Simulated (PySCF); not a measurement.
# How methods differ on the ionisation energy of No⁺

No⁺ [Rn] 5f14 7s1 [7s1/2^1, M_J = 1/2] → No²⁺ [Rn] 5f14, as a difference of total energies. Computed with PySCF 2.14 in dyall-v2z, with the two-component X2C-1e Hamiltonian. Correlated levels: [Kr] 4d10 4f14 frozen; the 180 highest virtual spinors dropped. "Screened" scales the spin-orbit matrix elements by Boettger's factors to mimic the two-electron term; Breit and QED terms are absent.

```
                    method  ionisation energy (eV)  difference from reference (eV)
           GHF (spin-free)                  11.817                          -1.113
          GMP2 (spin-free)                  13.007                          +0.077
 GHF (screened spin-orbit)                  11.870                          -1.060
GMP2 (screened spin-orbit)                  13.039                          +0.109
```

Reference: 12.93 ± 0.04 eV (theoretical estimate listed by NIST; NIST Atomic Spectra Database, ionization energies).
